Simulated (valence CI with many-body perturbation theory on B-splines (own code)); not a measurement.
**Db72+: input, log and results**

Computed by configuration interaction combined with many-body perturbation theory (CI+MBPT): five valence electrons over a frozen Dirac-Fock core [Ar] 3d10, radial functions for each j: 6 s, 6 p, 5 d, 3 f, 1 g, with the one-electron correlation potential Σ1 (screened to all orders), the two-electron term Σ2, the three-electron term Σ3, Breit, model QED; selected single and double excitations, second order for the rest, scaled by the run's own slope (own B-spline code, finite nucleus).

Command, and the settings that its task file holds:

```sh
python run_cv.py task.json out
```

```
atom Db  Z=105  mass_number=268  rms_radius_fm=5.9599
core [Ar] 3d10
valence 4s2 4p3
avg = 1
basis = S
breit = 1
cap = 10000
capref = 1200
cscale = 1
de = 0.0
dress = 0
eps = 2e-08
extrap = 1
h = 0.8
hh = 1
l2 = 3
lcore = 6
maxit = 60
n2 = 5
natural = 1
nlev = 20
nno = [3, 3, 3, 2, 1]
nroot = 26
nsp = [3, 3, 2, 1, 0]
pt2 = 1
qed = 1
rpa = 1
s1 = 1
s2 = 1
s3 = 1
screen = 1
tol = 2e-05
whole = 1
```

It took 28 s on 1 thread of Arm Neoverse V1, with other jobs on the host.

Log. The first blocks belong to the next ion, which gives the ionisation energy. Fields: 2J, parity (1 odd), roots, reference size, generating configurations, candidates as configurations/state functions, variational space P, stored matrix elements, Davidson steps; e2 is the range of second-order energies in hartree. The first line gives the box (bohr), its intervals, the orbitals and the steps of their self-consistent field. Window is the range of levels sought, series limit the energy at which the first omitted orbital would enter, core excitation an estimate of the first excitation out of the core, left out the lowest levels not solved, and shifts from estimates the range by which levels moved from their first estimate, all in cm⁻¹.

```
rmax 1.6 intervals 32 orbitals 36 references ['4s2 4p3', '4s2 4p2 4d', '4s 4p4', '4s2 4p2 4f', '4s2 4p 4d2'] scf 3 t 0.7
2J=0 par=0 roots 2 ref 22 generators 5 cand 2465/3814 P 717/1000 nnz 0 it 0
2J=0 par=0 roots 2 ref 22 generators 8 cand 2463/4106 P 1159/1707 nnz 0 it 5
   second order: generators 11 cand 3623/6627 e2 -0.00002 -0.00001
reference levels 478, estimated 85, window 8406957 1/cm; series limit 19999273, core excitation 29123134
2J=3 par=1 roots 3 ref 38 generators 7 cand 5457/44744 P 924/3549 nnz 1.4e+06 it 4
2J=3 par=1 roots 3 ref 38 generators 13 cand 8762/97715 P 1970/9995 nnz 9.9e+06 it 5
   second order: generators 26 cand 10582/125995 e2 -0.00056 -0.00008
2J=3 par=0 roots 7 ref 72 generators 10 cand 6961/60448 P 885/3598 nnz 1.4e+06 it 6
2J=3 par=0 roots 7 ref 72 generators 25 cand 11856/129059 P 2021/9991 nnz 8.5e+06 it 9
   second order: generators 36 cand 12689/154266 e2 -0.00174 -0.00043
2J=5 par=0 roots 7 ref 80 generators 9 cand 6744/66314 P 846/3605 nnz 1.4e+06 it 5
2J=5 par=0 roots 7 ref 80 generators 29 cand 13465/183153 P 1930/9996 nnz 8.6e+06 it 8
   second order: generators 37 cand 13095/196590 e2 -0.00196 -0.00096
2J=5 par=1 roots 3 ref 39 generators 7 cand 6289/56800 P 814/3540 nnz 1.4e+06 it 4
2J=5 par=1 roots 3 ref 39 generators 15 cand 9430/123557 P 1832/9999 nnz 9.3e+06 it 5
   second order: generators 30 cand 13806/205183 e2 -0.00108 -0.00035
2J=1 par=1 roots 2 ref 23 generators 7 cand 5388/27685 P 1155/3526 nnz 1.2e+06 it 4
2J=1 par=1 roots 2 ref 23 generators 11 cand 7844/51374 P 2617/9991 nnz 8.4e+06 it 5
   second order: generators 22 cand 9650/68083 e2 -0.00007 -0.00004
2J=7 par=1 roots 2 ref 31 generators 4 cand 4528/43930 P 831/3528 nnz 1.4e+06 it 5
2J=7 par=1 roots 2 ref 31 generators 12 cand 9757/129926 P 1755/9998 nnz 1e+07 it 5
   second order: generators 27 cand 14199/229908 e2 -0.00054 -0.00016
2J=1 par=0 roots 5 ref 43 generators 9 cand 7241/40051 P 1161/3552 nnz 1.2e+06 it 4
2J=1 par=0 roots 5 ref 43 generators 21 cand 10659/68013 P 2682/9999 nnz 7.7e+06 it 5
   second order: generators 34 cand 11480/82241 e2 -0.00046 -0.00017
2J=7 par=0 roots 4 ref 65 generators 10 cand 8770/103829 P 730/3586 nnz 1.6e+06 it 5
2J=7 par=0 roots 4 ref 65 generators 17 cand 11532/164968 P 1670/9989 nnz 9.4e+06 it 6
   second order: generators 31 cand 13020/209929 e2 -0.00321 -0.00106
2J=9 par=0 roots 2 ref 43 generators 7 cand 7094/82407 P 842/3555 nnz 1.5e+06 it 5
2J=9 par=0 roots 2 ref 43 generators 14 cand 9387/115253 P 1818/9988 nnz 9.3e+06 it 5
   second order: generators 27 cand 12087/185694 e2 -0.00140 -0.00062
left out: unestimated 12214530, estimated 9047076, shifts from estimates -114 to 0
operators 1.3
```

The Davidson iterations converged. The settings are bad on purpose, so the numbers may not be properties of the ion.

No measured spectrum was set against this ion. As an estimate, large intervals hold to a few tenths of a per cent, small ones and those within an open d or f shell to about a per cent. Among the levels kept, up to 430 cm⁻¹ of a level comes from second order outside the variational space, and about a tenth of that is noise between levels of different J, which matters for small intervals.

```
Valence energy                            : -1162.103 hartree
Ionisation energy                         : 5536.2 eV (NIST: 5530 ± 70 eV (theoretical))
Reference configurations for the orbitals : 4s2 4p3, 4s2 4p2 4d, 4s 4p4, 4s2 4p2 4f, 4s2 4p 4d2
Radial orbitals                           : 36
Box radius                                : 1.57 bohr
Largest variational space                 : 9999
Lowest levels                             : (4s^2 4p1/2^2 4p3/2) J=3/2 0.000, (4s^2 4p1/2^2 4d3/2) J=3/2 19.888, (4s^2 4p1/2^2 4d5/2) J=5/2 29.896, (4s^2 4p1/2 4p3/2^2) J=3/2 46.950, (4s^2 4p1/2 4p3/2^2) J=5/2 47.529, (4s^2 4p1/2 4p3/2^2) J=1/2 48.402, (4s^2 4p1/2^2 4f5/2) J=5/2 51.329, (4s^2 4p1/2^2 4f7/2) J=7/2 54.462, (4s 4p1/2^2 4p3/2^2) J=5/2 61.012, (4s 4p1/2^2 4p3/2^2) J=1/2 62.868, (4s 4p1/2^2 4p3/2^2) J=3/2 62.991, (4s^2 4p1/2 4p3/2 4d3/2) J=5/2 [a] 66.675, (4s^2 4p1/2 4p3/2 4d3/2) J=3/2 [a] 66.801, (4s^2 4p1/2 4p3/2 4d3/2) J=1/2 [a] 66.802 Ry
```

Levels are named by their leading jj configuration (3d3/2^4 stands for four electrons in 3d with j = 3/2), which in mixed levels can hold well under half, so a name can repeat and another be missing. Letters in brackets count levels of one name in rising energy.
